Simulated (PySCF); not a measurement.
## Finite-field polarisability of Zr(2+) (zirconium, charge +2)

[Kr] 4d2, high-spin 3F determinant. Calculation: PySCF 2.14, in ANO-RCC-VTZP (7s6p4d2f1g, 68 functions); the spin-free X2C one-electron Hamiltonian (Gaussian nucleus). Frozen: [Kr]. Energy changes in a uniform field (μhartree):

```csv
axis,F (au),HF,MP2,CCSD,CCSD(T)
x,0.0043,-101.122,-101.553,-102.054,-102.054
x,0.0086,-405.029,-406.786,-408.845,-408.845
y,0.0043,-101.122,-101.553,-102.054,-102.054
y,0.0086,-405.029,-406.786,-408.845,-408.845
z,0.0043,-101.192,-101.624,-102.123,-102.123
z,0.0086,-406.160,-407.918,-409.958,-409.958
```

Question: Derive α along x at CCSD(T) from the two fields.

Answer: With ΔE = −αF²/2 − γF⁴/24, α = −(16 ΔE(F) − ΔE(2F))/(6F²) = 11.03 bohr³.

Question: And the mean polarisability at each level?

Answer: HF 10.93, MP2 10.98, CCSD 11.03, CCSD(T) 11.03 bohr³.

The basis has no added diffuse functions, which lowers α.
